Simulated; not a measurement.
Exchange energies: the exact (Fock) value of the Kohn-Sham orbitals and density-functional approximations, as 100 (|E| - |E exact|)/|E exact|, negative where the magnitude is too small. Species: Cr [Ar] 3d5 4s1; O4+ [He] 2s2; Kr [Kr]; Am [Rn] 5f7 7s2; Tc2+ [Kr] 4d5. Method: non-relativistic Kohn-Sham, LDA (Slater exchange, Perdew-Wang correlation), spin-polarised, spherical densities, point nucleus; computed with a radial shooting solver on a logarithmic mesh with Libxc functionals. Every spin shell is full or empty, so the densities are truly spherical. Functionals are evaluated on that one density, not self-consistently.

| functional | Cr | O4+ | Kr | Am | Tc2+ |
|---|---|---|---|---|---|
| exact (hartree) | -47.5747 | -5.91928 | -93.6838 | -454.658 | -123.965 |
| LDA | -6.40 | -12.68 | -5.50 | -3.50 | -5.18 |
| PBE | -0.15 | -0.92 | -0.39 | -0.32 | -0.44 |
| PBEsol | -2.69 | -5.21 | -2.50 | -1.66 | -2.40 |
| revPBE | +0.13 | +0.27 | -0.21 | -0.25 | -0.28 |
| RPBE | +0.23 | +0.60 | -0.14 | -0.22 | -0.22 |
| PW86 | +0.62 | +0.76 | +0.06 | -0.43 | -0.12 |
| OPTX | +0.70 | -0.01 | +0.90 | +2.10 | +1.06 |
| B86b | +0.41 | -0.07 | +0.09 | 0.00 | 0.00 |
| G96 | +0.53 | -0.10 | +0.35 | +0.49 | +0.33 |
| revTPSS | -0.35 | +0.31 | -0.79 | -0.88 | -0.89 |
| SCAN | +0.52 | -0.36 | +0.27 | +0.02 | +0.20 |
| r2SCAN | +0.24 | -0.45 | 0.00 | -0.22 | -0.07 |
| MS2 | +0.11 | +0.56 | -0.41 | -0.66 | -0.53 |
| TASK | -2.61 | -2.99 | -2.40 | -1.71 | -2.31 |
| MVS | +0.11 | -0.63 | +0.06 | +0.04 | +0.05 |

Timing: 5 timed runs behind this took 0.07 to 0.32 s of wall time each (median 0.16 s), on one thread (processor not recorded).
